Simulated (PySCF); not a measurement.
Gas-phase reaction: 2 CF₃Br + 2 CF ⇌ Br₂ + 4 CF₂

Energies from PySCF, thermal terms from the rigid-rotor harmonic-oscillator model, ideal gas at 1 bar. † marks an energy on the PBE0/def2-TZVP geometry and frequencies; other levels use their own. MP2 freezes the core. 6-31G* has spherical d functions here. Open shells (unrestricted): CF (multiplicity 2, electronic degeneracy 4); the rest are closed-shell singlets. Spin-orbit splitting is ignored; it lowers the true energy and changes the entropy of CF. B3LYP is the form with VWN-RPA correlation. Br: all electrons, no relativistic terms. MP2 isn't extrapolated to the basis-set limit; its ΔH°(298 K) is 128.8 kJ in def2-SVP and 107.2 kJ in def2-TZVPP. The harmonic model lacks anharmonicity and excited electronic states, which grow with temperature; levels with a mode under 35 cm⁻¹ are left out.

ΔH° and ΔS° at 298 K: B3LYP/6-31G* 103 kJ, 186 J/K; HF/def2-TZVP† 144 kJ, 187 J/K; MP2/def2-SVP† 129 kJ, 187 J/K.

Question: With the heat capacities included, give log10 K (1 bar) at 1000, 1200, 1400, 1800, 2000 K from B3LYP/6-31G*, HF/def2-TZVP†, MP2/def2-SVP†.

Answer: 
```tsv
T (K)	B3LYP/6-31G*	HF/def2-TZVP†	MP2/def2-SVP†
1000	4.0	1.9	2.7
1200	4.8	3.0	3.7
1400	5.3	3.8	4.4
1800	6.0	4.8	5.3
2000	6.2	5.1	5.5
```
